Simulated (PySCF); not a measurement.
Isomers C₅H₁₀O₂Si:

A. `CC(=O)[C@@H]1C[C@@H]1O[SiH3]`
B. SMILES O([SiH2]/C(=C/C)C)C=O
C. `InChI=1S/C5H10O2Si/c8-7-4-2-5-1-3-6-5/h1H,2-4H2,8H3`
D. `C[C@@H]1COCC(=O)[SiH2]1`

Spectrum 1. 13C{1H} NMR (computed): δ 177.9 (C), 107.7 (CH), 77.4 (CH2), 64.0 (CH2), 35.9 (CH2).

Spectrum 2. 13C{1H} NMR (computed): δ 208.3 (C), 60.5 (CH), 35.2 (CH3), 30.9 (CH), 17.1 (CH2).

Spectrum 3. 13C{1H} NMR (computed): δ 165.1 (CH), 151.2 (CH), 134.4 (C), 16.7 (CH3), 15.1 (CH3).

Spectrum 4. 13C{1H} NMR (computed): δ 248.6 (C), 89.2 (CH2), 78.7 (CH2), 23.9 (CH), 15.5 (CH3).

Calculated, not measured (PySCF): GIAO PBE0/pcSseg-1 shieldings, geometry: GFN2-xTB. One computed conformer, relativity neglected, gas phase, rapidly exchanging positions averaged.

References, each an isolated molecule treated in the same way: TMS for 13C. Shifts are as computed. Against solution values, carbons near 30 ppm lie about +3 ppm off and those near 130 ppm about +5 ppm. Of 1309 compounds with measured shifts, 239 miss one by over three times the rms of a fit or turn the order of signals round; such compounds aren't used in these exercises.

Question: Match each spectrum to its structure.

Answer: 1–C, 2–A, 3–B, 4–D.

- Spectrum 1 (C): 5 13C signals; δC 177.9 is an alkene carbon bearing oxygen; δC 107.7 is a β carbon of an enol-ether or enamine type C=C.
- Spectrum 2 (A): 5 13C signals; δC 208.3 is a ketone carbonyl carbon; δC 60.5 is a three-membered-ring carbon.
- Spectrum 3 (B): 5 13C signals; δC 151.2 is an alkene CH; δC 134.4 is a fully substituted alkene carbon.
- Spectrum 4 (D): 5 13C signals; δC 89.2 is an sp3 CH2 bonded to O, α to a carbonyl; δC 78.7 is an sp3 CH2 bonded to O.

Run times: 4 timed runs behind this (PBE0/pcSseg-1 NMR shielding; inputs of 18 atoms) took 39 to 74 s of wall time each, on one thread of Arm Neoverse N1 or Arm Neoverse V2. The hosts were shared with other jobs, which can slow a run.
